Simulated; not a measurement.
The numbers below are computed, except where a source is named.
All-electron atom: the rhodium ion Rh4+ in [Kr] 4d5. Level of theory: scalar-relativistic Kohn-Sham, r2SCAN, spin-polarised, spherical densities, finite nucleus; open shells are filled with parallel spins first (spin-orbit coupling, left out, can overturn this in heavy ions); meta-GGA in the generalised Kohn-Sham scheme; Fermi nuclear charge, rms radius 4.4945 fm (a radial shooting solver on a logarithmic mesh with Libxc functionals).

Unscreened Slater integrals over Kohn-Sham orbitals (eV). They are taken over the spin-up orbitals. Empty in this configuration: 5s.

| integral | value |
|---|---|
| F0(4d,4d) | 18.963 |
| F2(4d,4d) | 9.7014 |
| F4(4d,4d) | 6.4238 |
| F0(4d,4p) | 20.743 |
| F2(4d,4p) | 10.495 |
| G1(4d,4p) | 13.247 |
| G3(4d,4p) | 8.1705 |
| F0(4d,4s) | 21.381 |
| G2(4d,4s) | 9.8453 |
| F0(4d,3d) | 25.321 |
| F2(4d,3d) | 5.0433 |
| F4(4d,3d) | 2.2292 |
| G0(4d,3d) | 1.6264 |
| G2(4d,3d) | 1.8626 |
| G4(4d,3d) | 1.4109 |
| F0(4d,5s) | 12.838 |
| G2(4d,5s) | 2.1643 |
| F0(4p,4p) | 23.178 |
| F2(4p,4p) | 12.263 |
| F0(4p,4s) | 24.098 |
| G1(4p,4s) | 16.450 |
| F0(4p,3d) | 29.914 |
| F2(4p,3d) | 7.0520 |
| G1(4p,3d) | 2.2389 |
| G3(4p,3d) | 2.1767 |
| F0(4p,5s) | 13.288 |
| G1(4p,5s) | 1.1396 |
| F0(4s,4s) | 25.157 |
| F0(4s,3d) | 31.999 |
| G2(4s,3d) | 2.5868 |
| F0(4s,5s) | 13.444 |
| G0(4s,5s) | 0.77163 |
| F0(3d,3d) | 66.890 |
| F2(3d,3d) | 33.193 |
| F4(3d,3d) | 21.146 |
| F0(3d,5s) | 14.623 |
| G2(3d,5s) | 0.44433 |
| F0(5s,5s) | 10.786 |

Derived for the open shells (J is the average intra-shell exchange parameter used in DFT+U). 4d: Racah B = F2/49 - 5 F4/441 = 0.1252 eV, C = 35 F4/441 = 0.5098 eV, C/B = 4.07, F4/F2 = 0.662, J = (F2 + F4)/14 = 1.152 eV.

Timing: the run behind this needed 0.26 s on one thread (processor not recorded).
